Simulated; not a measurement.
One change: `OCOCO` becomes `OC[O][Zn][Br]`.

PBE0-D4/def2-TZVP geometries, multiplicity 1. Each molecule was computed in one conformer, which needn't be the lowest. `OC[O][Zn][Br]` holds a close contact that its SMILES doesn't draw: Zn···O 2.23 Å.

Scalar relativity is left out up to krypton. Spin–orbit coupling is left out; it splits and shifts lone-pair levels of the heavy atoms by tenths of an eV.

```tsv
property	`OCOCO`
HOMO–LUMO gap (PBE0/def2-TZVPP) / eV	8.88
LUMO energy (B3LYP/def2-TZVPP) / eV	0.37
HOMO–LUMO gap (PBE/def2-TZVPP) / eV	6.32
size of the dipole moment (B3LYP/def2-TZVPP) / D	1.69
size of the dipole moment (PBE/def2-TZVPP) / D	1.64
HOMO–LUMO gap (B3LYP/def2-TZVPP) / eV	8.26
```

Question: What does the change do to each property? (Best estimate.)

Answer: the program gave:
| property | `OC[O][Zn][Br]` | shift |
| --- | --- | --- |
| HOMO–LUMO gap (PBE0/def2-TZVPP) / eV | 6.82 | -2.06 |
| LUMO energy (B3LYP/def2-TZVPP) / eV | -1.14 | -1.51 |
| HOMO–LUMO gap (PBE/def2-TZVPP) / eV | 4.42 | -1.90 |
| size of the dipole moment (B3LYP/def2-TZVPP) / D | 3.48 | 1.79 |
| size of the dipole moment (PBE/def2-TZVPP) / D | 3.41 | 1.77 |
| HOMO–LUMO gap (B3LYP/def2-TZVPP) / eV | 6.27 | -1.99 |

With PBE0 the HOMO rises by 0.49 eV and the LUMO falls by 1.57 eV, so the gap narrows by about 2.06 eV. PBE moves the HOMO by 0.32 eV and ωB97M-V by 0.57 eV. Dipoles are sizes alone; their direction can turn.

B3LYP here is the variant with VWN-RPA as its local correlation; programs differ in this.

Positive LUMOs are unbound, so they and the gaps depend on the basis.

Wall times of runs on species here (8 to 11 atoms): PBE0-D4/def2-TZVPP single point (2 runs), 2.2 to 6 s each; wB97M-V/def2-TZVPP single point (2 runs), 9 to 20 s each; B97M-V/def2-TZVPP single point, 15 s; PBE0-D4/def2-TZVP relaxation (2 runs), 28 s to 2.1 min each; PBE0-D4/def2-TZVP vibrational analysis, 3.6 min. They ran on 4 threads of Arm Neoverse V1. The hosts were shared with other jobs. The program was a development build.
